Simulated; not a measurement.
Valence configurations of Bk III (all share [Rn]). Method: scalar-relativistic Kohn-Sham, BLYP, spin-unpolarised, spherical densities, finite nucleus; Fermi nuclear charge, rms radius 5.82 fm (estimated from 0.836 A^(1/3) + 0.57 fm); computed with a radial shooting solver on a logarithmic mesh with Libxc functionals. Energies are relative to 5f9; eigenvalues in eV.

valence          E (eV)    e(5f)    e(6d)    e(7p)    e(7s)
5f9               0.000  -17.462        -        -        -
5f8.5 6d0.5       2.461  -19.417  -13.899        -        -
5f8 7s1           4.048  -23.018        -        -  -16.984
5f8.5 7p0.5       4.274  -20.918        -  -11.155        -
5f8 6d1           5.582  -21.439  -14.568        -        -
5f7.5 6d0.5 7s1   8.143  -25.151  -16.294        -  -17.385
5f8 7p1           9.862  -24.518        -  -12.005        -

NIST lists [Rn] 5f9 as the ground configuration; this level of theory agrees among the configurations tried. The energies are those of spherical spin-averaged densities, not of single terms.

Run times: 7 timed runs behind this took 0.19 to 0.2 s of wall time each (median 0.19 s), on one thread (processor not recorded).
